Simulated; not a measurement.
The input (input.yaml):

```yaml
crystal:
  periodic: [false, false, false]
  atoms:
    - { symbol: Al, position_ang: [0.0, 0.0, 0.0] }
    - { symbol: H, position_ang: [0.0, 0.0, 1.91] }
    - { symbol: Cl, position_ang: [1.9312, 0.0, -1.115] }
    - { symbol: Cl, position_ang: [-1.9312, 0.0, -1.115] }
    - { symbol: "N", position_ang: [0.0928, -2.1047, 0.7] }
    - { symbol: H, position_ang: [-0.4256, -2.8627, 0.1705] }
    - { symbol: H, position_ang: [0.6555, -2.3517, 1.5637] }
    - { symbol: H, position_ang: [0.0453, -1.027, 1.8385] }
basis:
  gaussian: { orbitals: def2-SVP }
hamiltonian:
  xc: hf
relax:
  f_tol: 0.15
  max_steps: 25
  restrain:
    - { distance: [0, 4], at: 1.92, k: 30.0 }
    - { distance: [7, 1], at: 0.66, k: 30.0 }
    - { distance: [0, 1], at: 2.76, k: 30.0 }
    - { distance: [7, 4], at: 2.26, k: 30.0 }
```

Launched with:

```bash
$ dft run input.yaml --threads 2 --pin off --max-ram 3072MiB --backend cpu --events-out ev --progress --plain --runs-dir out
```

Hardware: 2 threads of Arm Neoverse V1 (shared host).

Question: Roughly how long does this run take, and how much memory?

Answer: 9.4 s, with a peak of 0.16 GiB, for 10 ionic steps.
